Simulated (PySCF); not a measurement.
Work out the structure from these simulated measurements.

Elements present: C and H. Monoisotopic mass: 120.0939 u.

| Property | Result |
| --- | --- |
| Triplet | lowest triplet excitation (Tamm–Dancoff): 3.96 eV [TDA CAM-B3LYP/def2-SVPD] |
| Rotational structure | rotational constants A, B, C: 2.217, 1.735, 0.991 GHz [PBE0-D3(BJ)/def2-SVP] |
| Polarisability | 105.7 au [CAM-B3LYP/def2-SVPD] |
| UV, strongest line | among the 10 lowest singlet transitions: S6 at 6.79 eV (183 nm, f = 0.630) [TDDFT CAM-B3LYP/def2-SVPD] |
| UV, first state | lowest singlet excitation: 5.29 eV (234 nm, f = 0.000) [TDDFT CAM-B3LYP/def2-SVPD] |
| 13C NMR | chemical shifts (computed TMS as zero) by class: 143.6 (2 C), 141.0 (1 C), 134.4 (2 C), 133.8 (1 C), 20.9 (2 C), 15.1 (1 C) ppm [GIAO HF/pcSseg-1] |
| 1H NMR | chemical shifts (computed TMS as zero) by class: 7.22 (1 H), 7.19 (2 H), 2.33 (6 H), 2.22 (3 H) ppm [GIAO HF/pcSseg-1] |

The electronic properties come from PySCF, for the isolated species, density fitting. Levels stand in brackets. Isolated species at its PBE0-D3(BJ)/def2-SVP geometry, gas phase. NMR classes are plain means over equivalent atoms (diastereotopic ones count apart unless rotation or inversion swaps them), as if these changed places fast.

Task: Which formula fits the mass and the elements?

Result: C9H12 (calculated 120.0939). No other formula that holds each of these elements comes within 0.0003 u with a fitting electron parity and a possible valence count.

Task: Propose a structure and show how it fits.

Result: Numbering: `[CH3:1][c:2]1[cH:3][cH:4][cH:5][c:6]([CH3:7])[c:8]1[CH3:9]`. Its formula, C9H12, gives 4 degrees of unsaturation: 1 ring and 3 π bonds in the structure found (Kekulé form). 9 carbons fall into 6 classes; from least to most shielded: substituted aromatic carbon [C2/C6] (143.6 ppm, 2 C), substituted aromatic carbon [C8] (141.0 ppm), aromatic CH carbon [C3/C5] (134.4 ppm, 2 C), aromatic CH carbon [C4] (133.8 ppm), benzylic-type carbon [C1/C7] (20.9 ppm, 2 C), benzylic-type carbon [C9] (15.1 ppm). Hydrogen classes from least to most shielded: 1 H on an aromatic CH carbon, C4 (7.22 ppm), 2 H on 2 aromatic CH carbons, C3/C5 (7.19 ppm), 6 H on 2 benzylic-type carbons, C1/C7 (2.33 ppm), 3 H on a benzylic-type carbon, C9 (2.22 ppm). By its constants the optimised geometry is an asymmetric top. Structure: `CC1=CC=CC(C)=C1C` (1,2,3-trimethylbenzene). Computed isomers that give other values at the same levels: `C=C/C(C#CC)=C\CC` (rotational constant A: 2.429 GHz; this holds for the one conformer computed); `C=C(C)[C@@]12CC=C[C@@H]1C2` (rotational constant A: 3.069 GHz; this holds for the one conformer computed); `CCc1ccccc1C` (rotational constant A: 2.516 GHz; this holds for the one conformer computed). The assignments are read from this structure; whether some other isomer fits the data as well wasn't checked.

Wall-clock times with 21 atoms in the input: HF/pcSseg-1 NMR shielding, 18 s; PBE0-D3(BJ)/def2-SVP geometry optimisation (4 runs), 83 s to 2.7 min each; TDDFT CAM-B3LYP/def2-SVPD, 4.4 min. They ran on one thread of AMD EPYC 9R45 (where recorded). The times give a sense of scale, and aren't a controlled comparison. Some hosts were shared with other jobs.
